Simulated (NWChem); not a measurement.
AlNH3F3; SMILES of its parts N.[F][Al]([F])[F]

```xyz
8

Al     0.0000     0.0000     0.2730
F     -0.3812     1.6115     0.5707
F      1.5862    -0.4756     0.5707
F     -1.2050    -1.1359     0.5707
N      0.0000     0.0000    -1.7475
H     -0.7026    -0.6593    -2.1119
H      0.9223    -0.2788    -2.1119
H     -0.2197     0.9382    -2.1119
```
Atoms are numbered in this order, from 1.

Program: NWChem. Geometry: optimised at PBE-D3(BJ)/def2-SVP. Vzz is the largest principal value of the second derivative of the potential at the nucleus (NWChem prints the opposite sign); η is the asymmetry. Non-relativistic.

Q: What does the run give for PBE0/def2-SVP? Quantities: Vzz Al1 (a.u.); η Al1; Vzz N5 (a.u.); η N5.

A: 
```json
{
  "Vzz Al1 (a.u.)": "0.444",
  "η Al1": "0.00",
  "Vzz N5 (a.u.)": "-0.618",
  "η N5": "0.00"
}
```
